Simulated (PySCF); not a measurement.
# [CmO2]− at several levels of theory

Computed with PySCF 2.14.0 (density fitting, no spin-orbit coupling) at the geometry relaxed with PBE0:

```xyz
3
[CmO2]− (octet)
Cm    0.0000    0.0000    0.0000
O     0.0000    0.0000    1.8667
O     0.0000    0.0000   -1.8667
```

```tsv
level	basis	state	HOMO (eV)	gap (eV)	charge on Cm1 (e)	population of f-type functions on Cm1 (core shells left out)	dipole about the centre of mass (D)	largest force component (eV/Å)
PBE0	Cm Stuttgart RSC 1997 with ECP60, O def2-SVP	octet	0.39	1.34	-0.05	7.53	0.00	0.00
HF	the same	octet	-0.58	2.72	0.33	7.36	0.00	2.75
PBE0	Cm Stuttgart RSC 1997 with ECP60, O def2-TZVP	octet	0.36	1.38	0.52	7.36	0.00	0.03
PBE0	Cm cc-pVDZ-X2C, O x2c-SVPall	octet	0.36	2.18	-0.10	7.39	0.00	0.04
```

HOMO and gap are taken over both spins. Charges are Mulliken's, which hang on the basis. The relaxation used the grid (50, 194), these runs (75, 302) or, all-electron (x2c bases, spin-free X2C Hamiltonian), (99, 590).

**Question.** What does B3LYP with Cm Stuttgart RSC 1997 with ECP60, O def2-SVP give here?

**Answer.** state octet, HOMO (eV) 0.46, gap (eV) 1.25, charge on Cm1 (e) -0.11, population of f-type functions on Cm1 (core shells left out) 7.55, dipole about the centre of mass (D) 0.00, largest force component (eV/Å) 0.54. Time: 5 s on 4 threads of AMD EPYC 7R43 64-Core Processor (Zen 3), on a shared host, from an already converged density.

Open shells may have lower solutions than the one found.

The highest filled level of some runs lies above zero, as often for anions with such functionals and bases.

Some runs are spin-contaminated.
